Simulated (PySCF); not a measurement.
Species: In(NHMe2)Me3, C5H16InN.
Geometry (PBE0-D3(BJ)/def2-SVP, Å), atoms numbered from 1 in this order:
```
atom  x, y, z in Å
In1   -0.2214   -0.0208   -1.1337
N2    -0.1872   -0.0076    1.2899
C3     0.3262    1.2520    1.8079
C4     0.5130   -1.1743    1.8074
H5    -1.1783   -0.0854    1.5167
H6    -0.2708    2.0857    1.4136
H7     1.3632    1.3885    1.4670
H8     0.3172    1.2919    2.9130
H9     0.5033   -1.2191    2.9124
H10    0.0528   -2.0889    1.4085
H11    1.5602   -1.1482    1.4717
C12    1.9469   -0.0334   -1.4158
H13    2.1934    0.0540   -2.4859
H14    2.4002   -0.9678   -1.0492
H15    2.4276    0.8136   -0.9003
C16   -1.3205    1.8564   -1.3742
H17   -2.1939    1.9001   -0.7031
H18   -1.6993    1.9459   -2.4046
H19   -0.6861    2.7346   -1.1764
C20   -1.3395   -1.8940   -1.3158
H21   -2.1971   -1.9163   -0.6234
H22   -0.7085   -2.7734   -1.1129
H23   -1.7442   -2.0040   -2.3344
```

Level of theory: TDDFT PBE0/def2-SVPD, vertical, gas phase, core orbitals frozen in the response, def2 core potentials past Kr (PySCF 2.14.0, density-fitted response routines). Spin–orbit coupling is left out.

Ground-to-excited transition dipoles (e·a0, same axes as the geometry; the sign carries no meaning), for the states with f of 0.002 or more among the lowest 7:

| state | E (hartree) | μx | μy | μz |
| --- | --- | --- | --- | --- |
| S1 | 0.2023 | -0.025 | -0.652 | 0.017 |
| S2 | 0.2042 | -0.669 | 0.024 | 0.045 |
| S3 | 0.2194 | -0.009 | -0.351 | 0.008 |
| S4 | 0.2214 | -0.386 | 0.005 | -0.032 |
| S5 | 0.2366 | 0.192 | -0.015 | -0.121 |
| S6 | 0.2390 | 0.032 | 0.272 | 0.011 |
| S7 | 0.2426 | -0.204 | 0.048 | -0.126 |

**Question.** Work out the oscillator strengths.

**Answer.** f = (2/3) ΔE |μ|² with ΔE in hartree (27.2114 eV).

```csv
state,|μ|² (au),|μ| (D),f
S1,0.426,1.66,0.058
S2,0.450,1.71,0.061
S3,0.123,0.89,0.018
S4,0.150,0.99,0.022
S5,0.052,0.58,0.008
S6,0.075,0.70,0.012
S7,0.060,0.62,0.010
```

**Question.** Which bond between heavy atoms lies closest to the direction of the S2 transition dipole?

**Answer.** In1–C12, at 4° from it; next In1–C16 at 58°.

**Question.** What angle do the transition dipoles of S1 and S6 make?

**Answer.** |cos θ| = |μa·μb| / (|μa| |μb|) = 0.99, so θ ≈ 6° (taken between 0 and 90°, since the signs are arbitrary).

**Question.** What peak molar absorption coefficient would the strongest computed level give as a lone Gaussian band 0.5 eV wide at half height?

**Answer.** ε(max) = 2.175×10⁸ f / FWHM, with the width in cm⁻¹. S2: 2.175×10⁸ × 0.0613 / 4033 ≈ 3300 L mol⁻¹ cm⁻¹.

Cost: the TDDFT PBE0/def2-SVPD run behind this (23 atoms in its input) needed 5.6 min (wall time) on one thread of Intel Xeon at 2.5 GHz, with a peak memory of 1.3 GiB. The host was shared, so the time is rough.
